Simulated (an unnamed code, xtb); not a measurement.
One start relaxed at several levels (xtb for GFN2-xTB, else the unnamed code in def2-TZVP; correlated levels with the program's default frozen cores; the unnamed code runs restricted): AsH3, start shape: pyramidal, angles summing to 284°.

```xyz
4

As     0.1785     0.3784     0.3983
H     -0.1245     0.7806    -0.9649
H     -1.0405    -0.3955     0.5629
H      0.9865    -0.7633     0.0038
```
Charge 0, spin multiplicity 1.

Bonds are judged by distance (1.2 times the sum of covalent radii, 1.32 for bridging hydrogen, 1.5 where pieces are held stiffly; atoms across a flat four-ring of two O, N, S or halogen bridges, and doubly bridged s-block atoms, are not joined).

```
level     first stationary point  lowering from it (kcal/mol)                                final structure  point group  As–H bonds (Å)  lowest mode (cm⁻¹)  rough cost (core-s, shared machine)
--------  ----------------------  ---------------------------  ---------------------------------------------  -----------  --------------  ------------------  -----------------------------------
GFN2-xTB                 minimum                          0.0  same bonds, pyramidal, angles summing to 268°          C3v           1.496                1002                                    -
HF                       minimum                          0.0  same bonds, pyramidal, angles summing to 283°          C3v           1.510                1006                                    6
MP2                      minimum                          0.0  same bonds, pyramidal, angles summing to 278°          C3v           1.509                 946                                   10
CCSD(T)                  minimum                          0.0  same bonds, pyramidal, angles summing to 277°          C3v           1.519                 941                                   80
```
